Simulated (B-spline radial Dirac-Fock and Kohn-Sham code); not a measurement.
**Widths and yields of inner-shell holes in Bk⁵⁺**

System: berkelium as Bk⁵⁺ in the configuration [Rn] 5f6.

Calculated with an atomic code on a B-spline grid, using a relativistic independent-particle model: LDA orbitals of the hole state, radiative multipoles to third order, Auger rates from the Coulomb interaction with a continuum orbital, Dirac-Fock energies.

Partial widths are in eV. Coster-Kronig decay leaves a hole in the same principal shell; its rates are the weakest part of the model, often 1.5 to 2.5 times too large and more for N holes. Holes without an open Auger channel, or with an unreliable SCF state, are not listed.

```csv
hole,radiative,Auger,Coster-Kronig,total,fluorescence yield,lifetime (fs)
1s,112,2.27,0,115,0.980,0.00575
2s,3.23,2.32,11.5,17.0,0.190,0.0387
2p1/2,5.52,3.15,2.51,11.2,0.494,0.0588
2p3/2,4.59,4.88,0,9.46,0.485,0.0696
3s,0.162,1.78,17.9,19.8,0.00818,0.0332
3p1/2,0.172,1.88,13.5,15.6,0.0111,0.0423
3p3/2,0.194,2.74,8.54,11.5,?,?
3d3/2,0.257,3.75,0.158,4.17,0.0617,0.158
3d5/2,0.236,4.04,0,4.28,0.0552,0.154
4s,0.0105,0.535,10.5,11.0,0.000953,0.0597
4p1/2,0.0126,0.579,8.76,9.35,0.00135,0.0704
4p3/2,0.00877,0.667,8.36,9.04,0.000970,0.0728
4d3/2,0.00581,0.786,5.16,5.95,0.000977,0.111
4d5/2,0.00445,0.889,4.72,5.61,0.000793,0.117
4f5/2,0.000206,0.460,0,0.461,0.000447,1.43
4f7/2,0.000184,0.569,0,0.569,0.000324,1.16
```

Question: What are the fluorescence yield and the lifetime of the 3p3/2 hole?

Answer: The yield is the radiative width over the total, 0.0169, and the lifetime is ħ/Γ = 0.0574 fs.
